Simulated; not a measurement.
Reactions of CH8OSSi2 (`[SiH3]OC([SiH3])S`).

Gas-phase electronic energies from the program, PBE0-D4/def2-TZVP geometries. CCSD(T)/CBS adds triple-zeta CCSD(T) − MP2 to the extrapolated MP2 energy (def2 sets, frozen cores). def2 core potentials past Kr. For Y outer-core shells are correlated without core-valence functions, which leaves a few kJ/mol of doubt a bond. Each species was taken in one conformer, which may not be the lowest.

Problem. Order these by ΔE at CCSD(T)/CBS, lowest first. (An estimate is asked.)
A. `[SiH3]OC([SiH3])S` + `[AlH2][NH][SiH3]` → `[AlH2][N]([SiH3])[SiH3]` + `OC([SiH3])S`
B. `[SiH3]OC([SiH3])S` + `CO[SiH](O)O` → `CO[SiH](O)O[SiH3]` + `[SiH3]OCS`
C. `[SiH3]OC([SiH3])S` + `O[SiH2][SiH3]` → `[SiH3]O[SiH2][SiH3]` + `OC([SiH3])S`
D. `[SiH3]OC([SiH3])S` + `C[N](C)[Y]([OH])[OH]` → `C[N](C)[Y]([OH])[O][SiH3]` + `OC([SiH3])S`
E. `[SiH3]OC([SiH3])S` + `OB(O)O[SiH3]` → `OB([SiH3])O[SiH3]` + `OC(S)O[SiH3]`
F. `[SiH3]OC([SiH3])S` → `O[SiH2]C[SiH2]S`
G. `[SiH3]OC([SiH3])S` + `FC1NCO1` → `FC1OCN1[SiH3]` + `[SiH3]OCS`

Solution. F (-52.2 kcal/mol), B (-25.8 kcal/mol), G (-12.7 kcal/mol), D (-3.3 kcal/mol), C (-1.1 kcal/mol), A (+11.3 kcal/mol), E (+45.6 kcal/mol).

Largest T1 diagnostic: 0.014, for `C[N](C)[Y]([OH])[OH]`.

Wall-clock times of runs on species here: PBE0-D4/def2-TZVP vibrational analysis (11 runs), 77 s to 3.2 min each. They ran on 2 to 4 threads of various AMD EPYC, Arm Neoverse and Intel Xeon processors (where recorded), plus one NVIDIA H100 GPU for one of the runs. Some shared hosts and GPUs; development build.
